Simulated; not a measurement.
Two structures of CH$_{9}$AsOSi, closed shell, reached by relaxing down either side of one saddle point (PBE0-D4/def2-TZVP). Energies are electronic, without zero-point energy. Program: an electronic-structure code. Basis: def2-TZVPP and def2-QZVPP. Cores are frozen in the correlated methods. Filled d shells of the heavier atoms are correlated. The def2 sets are not built for correlating such inner shells, so the correlated values are less sure here. Extrapolation: Hartree–Fock as exp(−7.88 √X), correlation as X^−2.97. First:

```xyz
13
angstrom
Si -0.5481 -0.4907 1.2981
O 1.0673 -0.4455 0.9376
H -1.0795 -1.6322 0.5143
H -0.7359 -0.7623 2.7532
C -1.4253 1.0882 0.8493
H 1.4255 -1.6831 -1.9455
As 0.9277 -0.3045 -2.3406
H 1.6207 0.1391 1.4560
H -1.3120 1.2999 -0.2164
H -2.4930 1.0034 1.0716
H -1.0344 1.9385 1.4144
H 1.3317 -0.5000 -3.7976
H 2.2552 0.3491 -1.9944
```

Second:

```
13
angstrom
Si -0.9938 -0.5683 -0.1401
O 2.1252 0.3846 1.1984
H -2.3070 -1.2400 -0.3463
H -0.2061 -1.4383 0.7846
C -1.2074 1.1344 0.5938
H 2.9253 0.2363 0.6892
As 0.0307 -0.4161 -2.2693
H 1.6966 -0.4747 1.2467
H -1.7746 1.7792 -0.0812
H -1.7420 1.0797 1.5451
H -0.2281 1.5831 0.7735
H 0.2825 -1.9164 -2.3335
H 1.3988 -0.1436 -1.6609
```

Q: Which bonds change from the first to the second?

A: CH₆OSi ([CH3][SiH2][OH]) + AsH₃ → CH₇AsSi ([CH3][SiH2][AsH2]) + H₂O; bonds formed: Si1–As7, O2–H6; bonds broken: Si1–O2, H6–As7.

Q: Give the saddle point's structure and its height above each. (To be estimated.)

A: The calculation gives: 201.7 kJ/mol above the first and 144.8 kJ/mol above the second (CCSD(T) at an estimated basis limit (MP2 extrapolated from triple and quadruple zeta, plus CCSD(T) − MP2 in triple zeta)).
```json
{"atom": "Si1", "x (Å)": "-0.5166", "y (Å)": "-0.5882", "z (Å)": "0.6514"}
{"atom": "O2", "x (Å)": "1.2998", "y (Å)": "-0.8399", "z (Å)": "0.6922"}
{"atom": "H3", "x (Å)": "-1.2599", "y (Å)": "-1.7459", "z (Å)": "0.1135"}
{"atom": "H4", "x (Å)": "-0.5315", "y (Å)": "-0.8107", "z (Å)": "2.1415"}
{"atom": "C5", "x (Å)": "-1.2361", "y (Å)": "1.1241", "z (Å)": "0.4766"}
{"atom": "H6", "x (Å)": "1.4877", "y (Å)": "-0.5487", "z (Å)": "-0.2938"}
{"atom": "As7", "x (Å)": "0.3276", "y (Å)": "-0.2689", "z (Å)": "-2.0611"}
{"atom": "H8", "x (Å)": "1.8328", "y (Å)": "-0.4663", "z (Å)": "1.4131"}
{"atom": "H9", "x (Å)": "-1.6528", "y (Å)": "1.2983", "z (Å)": "-0.5155"}
{"atom": "H10", "x (Å)": "-2.0126", "y (Å)": "1.2677", "z (Å)": "1.2335"}
{"atom": "H11", "x (Å)": "-0.4608", "y (Å)": "1.8752", "z (Å)": "0.6519"}
{"atom": "H12", "x (Å)": "1.4539", "y (Å)": "-1.2332", "z (Å)": "-2.4264"}
{"atom": "H13", "x (Å)": "1.2683", "y (Å)": "0.9362", "z (Å)": "-2.0768"}
```

The T1 diagnostic stays at or below 0.012.

Labels in which every atom is bracketed show which atoms are joined, not bond orders.

For scale, one of the runs: CCSD(T)/def2-TZVPP, 278 basis functions, launched by `dft run in.yaml --threads 8 --pin off --events-out ev --progress --plain --max-ram 19148MiB`. Time: 3.1 min of wall clock on 8 CPU threads of an Arm Neoverse V2; the host was shared. Peak host memory: 7.8 GiB.
